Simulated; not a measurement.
Rh, 45 electrons, occupied as [Kr] 4d8 5s1 (the NIST ground configuration). All-electron calculation, Dirac Kohn-Sham, RPBE, spin-unpolarised, spherical densities, finite nucleus; open shells are shared between the two j in proportion to 2j + 1; Fermi nuclear charge, rms radius 4.4945 fm. Program: a radial shooting solver on a logarithmic mesh with Libxc functionals.

Unscreened Slater integrals over Kohn-Sham orbitals (eV). Large and small components are both included.

| integral | value |
|---|---|
| F0(5s1/2,5s1/2) | 7.3761 |
| F0(5s1/2,4d5/2) | 9.1429 |
| G2(5s1/2,4d5/2) | 1.6951 |
| F0(5s1/2,4d3/2) | 9.1673 |
| G2(5s1/2,4d3/2) | 1.6375 |
| F0(5s1/2,4p3/2) | 9.5473 |
| G1(5s1/2,4p3/2) | 0.50152 |
| F0(4d5/2,4d5/2) | 15.652 |
| F2(4d5/2,4d5/2) | 7.5548 |
| F4(4d5/2,4d5/2) | 4.8605 |
| F0(4d5/2,4d3/2) | 15.779 |
| F2(4d5/2,4d3/2) | 7.6232 |
| G2(4d5/2,4d3/2) | 7.6200 |
| G4(4d5/2,4d3/2) | 4.9051 |
| F0(4d5/2,4p3/2) | 18.273 |
| F2(4d5/2,4p3/2) | 8.6827 |
| G1(4d5/2,4p3/2) | 10.776 |
| G3(4d5/2,4p3/2) | 6.5314 |
| F0(4d3/2,4d3/2) | 15.909 |
| F2(4d3/2,4d3/2) | 7.6947 |
| F0(4d3/2,4p3/2) | 18.463 |
| F2(4d3/2,4p3/2) | 8.8247 |
| G1(4d3/2,4p3/2) | 10.993 |
| G3(4d3/2,4p3/2) | 6.6663 |
| F0(4p3/2,4p3/2) | 22.433 |
| F2(4p3/2,4p3/2) | 11.748 |

Time and hardware: the calculation behind this needed 0.13 s of wall time on one thread (processor not recorded).
